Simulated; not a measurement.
`C[O][Ge]([F])([F])[F]` + `CC(=O)O` → `CC(=O)[O][Ge]([F])([F])[F]` + CH₃OH  (ligand exchange at a Ge–O bond)

Program: an electronic-structure code. Geometries: PBE0-D4/def2-TZVP. ΔE: electronic, gas phase. CCSD(T)/CBS adds triple-zeta CCSD(T) − MP2 to the extrapolated MP2 energy (def2 sets, frozen cores). This one scheme is used for every species. DFT in def2-TZVPP. B3LYP here is the variant with VWN-RPA as its local correlation; programs differ in this. HSE06 is defined as in plane-wave codes. For Ge outer-core shells are correlated without core-valence functions, which leaves a few kJ/mol of doubt a bond. Scalar relativity is left out up to krypton. Each species was taken in one conformer, which may not be the lowest. Close contacts that the SMILES don't draw, and that count in the energies: Ge···O 2.15 Å in `CC(=O)[O][Ge]([F])([F])[F]`.

| level | ΔE (kJ/mol) | difference from CCSD(T)/CBS |
| --- | --- | --- |
| LDA (SPW92) | -3.6 | -12.9 |
| PBE-D4 | 5.4 | -3.9 |
| revPBE-D4 | 7.2 | -2.1 |
| BLYP-D4 | 14.8 | 5.5 |
| r2SCAN-D4 | 3.6 | -5.7 |
| B97M-V | 4.1 | -5.2 |
| PBE0-D4 | 6.8 | -2.5 |
| B3LYP-D4 | 14.9 | 5.6 |
| HSE06-D4 | 6.8 | -2.5 |
| BHLYP-D4 | 16.2 | 6.9 |
| CAM-B3LYP-D4 | 14.1 | 4.8 |
| ωB97M-V | 6.4 | -2.9 |
| B2PLYP | 13.7 | 4.4 |
| PBE-QIDH | 6.5 | -2.8 |
| PBE | 7.5 | -1.8 |
| revPBE | 12.2 | 2.9 |
| BLYP | 18.8 | 9.5 |
| r2SCAN | 4.3 | -5.0 |
| PBE0 | 8.6 | -0.7 |
| B3LYP | 18.0 | 8.7 |
| r2SCANh | 5.3 | -4.0 |
| r2SCAN0 | 6.7 | -2.6 |
| HSE06 | 8.5 | -0.8 |
| BHLYP | 18.8 | 9.5 |
| CAM-B3LYP | 16.0 | 6.7 |
| LC-ωPBE | 10.1 | 0.8 |
| HF/def2-SVP | 38.0 | 28.7 |
| MP2/def2-SVP | 22.6 | 13.3 |
| CCSD/def2-SVP | 25.2 | 15.9 |
| CCSD(T)/def2-SVP | 21.4 | 12.1 |
| MP2/def2-TZVPP | 8.0 | -1.3 |
| SCS-MP2/def2-TZVPP | 12.0 | 2.7 |
| CCSD/def2-TZVPP | 11.2 | 1.9 |
| CCSD(T)/def2-TZVPP | 6.9 | -2.4 |
| HF/def2-QZVPP | 28.7 | 19.4 |
| MP2/def2-QZVPP | 9.6 | 0.3 |
| SCS-MP2/def2-QZVPP | 13.4 | 4.1 |
| HF/CBS(def2) | 28.8 | 19.5 |
| MP2/CBS(def2) | 10.4 | 1.1 |
| CCSD/CBS(def2) | 13.6 | 4.3 |
| CCSD(T)/CBS | 9.3 | 0 |

Largest T1 diagnostic among the species: 0.015.

In def2-TZVPP, CCSD(T) changes the Hartree–Fock value by −21.3 kJ/mol (the triples alone add −4.3 kJ/mol) and MP2 changes it by −20.2 kJ/mol. Leaving LDA and LC-ωPBE aside and taking each functional with its dispersion term where it has one, the values spread over 12.6 kJ/mol, from r2SCAN-D4 to BHLYP-D4. LDA lies −11.1 kJ/mol from PBE without D4.

CCSD(T)/CBS has its own doubt, a few kJ/mol and more with outer-core shells, so smaller differences from it don't rank the levels.

Wall times of runs on species here (6 to 11 atoms): BHLYP-D4/def2-TZVPP single point (4 runs), 1.1 to 14 s each on 2 threads, plus one NVIDIA H100 GPU for one of the runs; CAM-B3LYP-D4/def2-TZVPP single point (4 runs), 1.3 to 15 s each on 2 threads, plus one NVIDIA H100 GPU for one of the runs; CCSD(T)/def2-SVP single point (4 runs), 0.55 to 39 s each on 2 threads, plus one NVIDIA H100 GPU for one of the runs; wB97M-V/def2-TZVPP single point (4 runs), 3.6 to 34 s each on 2 threads, plus one NVIDIA H100 GPU for one of the runs; CCSD(T)/def2-TZVPP single point (4 runs), 6.5 to 71 s each on 2 threads, plus one NVIDIA H100 GPU for 2 of the runs; CCSD(T)/def2-QZVPP single point, 87 s on 2 threads. The processor was AMD EPYC 7R13 (where recorded). Some hosts and some GPUs were shared, and the program was a development build.
